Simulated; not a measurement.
Born–Oppenheimer molecular dynamics of BH7O2Si (11 atoms, charge 0, multiplicity 1). It starts at the highest image of a converged band, a first-order saddle point between two minima.

These are results of RKS B3LYP/def2-SVP, not measurements.

| Property | Result |
| --- | --- |
| ensemble | NVE (velocity Verlet) |
| time step | 0.5 fs |
| steps asked | 200 |
| starting velocities drawn for | 100 K |
| seed | 6532 |

Frames 5 fs apart, positions in Å.

Velocities at 30.0 fs (Å/ps):

```
B -3.20 -6.34 2.74
O -2.21 -11.22 -6.36
H 5.24 -11.02 -5.69
H -2.19 -1.72 7.01
H -7.66 -10.68 2.22
O -1.66 8.72 1.23
Si 3.06 3.83 1.13
H -0.54 6.25 8.48
H -1.24 10.77 16.89
H 19.73 -3.40 -11.01
H -3.07 10.72 2.53
```

```xyz
11
Properties=species:S:1:pos:R:3 time_fs=30.0 energy_less_start_eV=-0.244 T=310
B 0.073 0.040 0.357
O -0.739 -0.798 1.111
H -1.543 -1.109 0.684
H 1.264 -0.186 0.494
H -0.270 0.459 -0.733
O -0.138 1.401 1.399
Si 0.941 2.492 2.134
H 2.182 1.802 2.566
H 1.275 3.477 1.085
H 0.124 3.007 3.252
H -0.772 0.998 2.036
11
Properties=species:S:1:pos:R:3 time_fs=35.0 energy_less_start_eV=-0.338 T=391
B 0.065 0.011 0.366
O -0.754 -0.862 1.083
H -1.550 -1.157 0.624
H 1.263 -0.181 0.523
H -0.323 0.396 -0.724
O -0.149 1.447 1.408
Si 0.958 2.510 2.138
H 2.181 1.828 2.621
H 1.275 3.564 1.159
H 0.204 3.040 3.265
H -0.778 1.039 2.011
11
Properties=species:S:1:pos:R:3 time_fs=40.0 energy_less_start_eV=-0.316 T=372
B 0.065 -0.019 0.366
O -0.773 -0.935 1.061
H -1.551 -1.158 0.551
H 1.260 -0.148 0.542
H -0.366 0.340 -0.713
O -0.163 1.495 1.416
Si 0.978 2.530 2.141
H 2.186 1.833 2.663
H 1.289 3.662 1.206
H 0.253 3.133 3.365
H -0.817 1.047 1.996
11
Properties=species:S:1:pos:R:3 time_fs=45.0 energy_less_start_eV=-0.313 T=369
B 0.059 -0.064 0.362
O -0.785 -1.002 1.039
H -1.572 -1.130 0.478
H 1.254 -0.117 0.562
H -0.366 0.323 -0.707
O -0.181 1.540 1.424
Si 0.995 2.555 2.152
H 2.184 1.817 2.642
H 1.310 3.672 1.248
H 0.366 3.167 3.347
H -0.829 1.090 1.982
11
Properties=species:S:1:pos:R:3 time_fs=50.0 energy_less_start_eV=-0.352 T=403
B 0.045 -0.125 0.358
O -0.788 -1.055 1.009
H -1.582 -1.107 0.476
H 1.234 -0.131 0.594
H -0.334 0.334 -0.706
O -0.200 1.585 1.433
Si 1.008 2.581 2.167
H 2.193 1.776 2.562
H 1.358 3.653 1.214
H 0.440 3.199 3.360
H -0.844 1.160 2.024
11
Properties=species:S:1:pos:R:3 time_fs=55.0 energy_less_start_eV=-0.375 T=423
B 0.033 -0.194 0.349
O -0.783 -1.094 0.973
H -1.643 -1.123 0.520
H 1.200 -0.207 0.649
H -0.301 0.332 -0.690
O -0.217 1.635 1.449
Si 1.019 2.603 2.178
H 2.202 1.733 2.462
H 1.413 3.621 1.141
H 0.455 3.258 3.456
H -0.845 1.261 2.092
11
Properties=species:S:1:pos:R:3 time_fs=60.0 energy_less_start_eV=-0.379 T=426
B 0.034 -0.260 0.329
O -0.783 -1.131 0.938
H -1.690 -1.163 0.612
H 1.180 -0.321 0.719
H -0.290 0.313 -0.683
O -0.233 1.692 1.476
Si 1.026 2.621 2.187
H 2.188 1.720 2.402
H 1.437 3.564 1.131
H 0.527 3.253 3.428
H -0.840 1.368 2.145
11
Properties=species:S:1:pos:R:3 time_fs=65.0 energy_less_start_eV=-0.385 T=431
B 0.053 -0.319 0.299
O -0.795 -1.175 0.912
H -1.724 -1.189 0.668
H 1.169 -0.420 0.751
H -0.279 0.290 -0.694
O -0.246 1.756 1.512
Si 1.033 2.634 2.187
H 2.183 1.721 2.420
H 1.452 3.586 1.136
H 0.603 3.273 3.426
H -0.874 1.442 2.193
11
Properties=species:S:1:pos:R:3 time_fs=70.0 energy_less_start_eV=-0.406 T=449
B 0.073 -0.380 0.266
O -0.811 -1.223 0.895
H -1.748 -1.179 0.643
H 1.188 -0.471 0.714
H -0.240 0.263 -0.705
O -0.264 1.821 1.557
Si 1.042 2.642 2.180
H 2.188 1.728 2.491
H 1.460 3.665 1.156
H 0.651 3.348 3.501
H -0.901 1.498 2.190
11
Properties=species:S:1:pos:R:3 time_fs=75.0 energy_less_start_eV=-0.418 T=460
B 0.082 -0.452 0.241
O -0.825 -1.264 0.880
H -1.718 -1.152 0.551
H 1.229 -0.499 0.631
H -0.196 0.227 -0.723
O -0.288 1.884 1.599
Si 1.056 2.655 2.178
H 2.174 1.748 2.549
H 1.454 3.698 1.220
H 0.722 3.362 3.445
H -0.953 1.526 2.209
11
Properties=species:S:1:pos:R:3 time_fs=80.0 energy_less_start_eV=-0.383 T=429
B 0.088 -0.530 0.221
O -0.831 -1.296 0.861
H -1.695 -1.142 0.432
H 1.244 -0.553 0.557
H -0.194 0.157 -0.734
O -0.320 1.940 1.636
Si 1.072 2.673 2.183
H 2.171 1.742 2.549
H 1.475 3.716 1.216
H 0.767 3.396 3.419
H -0.965 1.558 2.236
11
Properties=species:S:1:pos:R:3 time_fs=85.0 energy_less_start_eV=-0.397 T=441
B 0.099 -0.603 0.198
O -0.839 -1.322 0.837
H -1.666 -1.189 0.369
H 1.252 -0.659 0.544
H -0.238 0.058 -0.755
O -0.353 1.993 1.666
Si 1.088 2.693 2.192
H 2.178 1.705 2.486
H 1.520 3.691 1.148
H 0.784 3.477 3.492
H -0.950 1.588 2.301
```

Of the whole run (100 fs, mean temperature of the second half 435 K): The conserved energy stayed within 0.045 meV per atom of its start (net change 0.032 meV per atom), so the integration is sound. The system heated up, since it started high on the potential surface and ran downhill. A run of 0.1 ps of so small a system gives no equilibrium averages. The orbitals stay closed-shell, which can raise the energy where a bond breaks towards radicals; this wasn't checked here.

The run took 3.2 min on 2 threads of AMD EPYC 9R45 96-Core Processor (Zen 5) (shared host), peak memory 0.2 GiB.
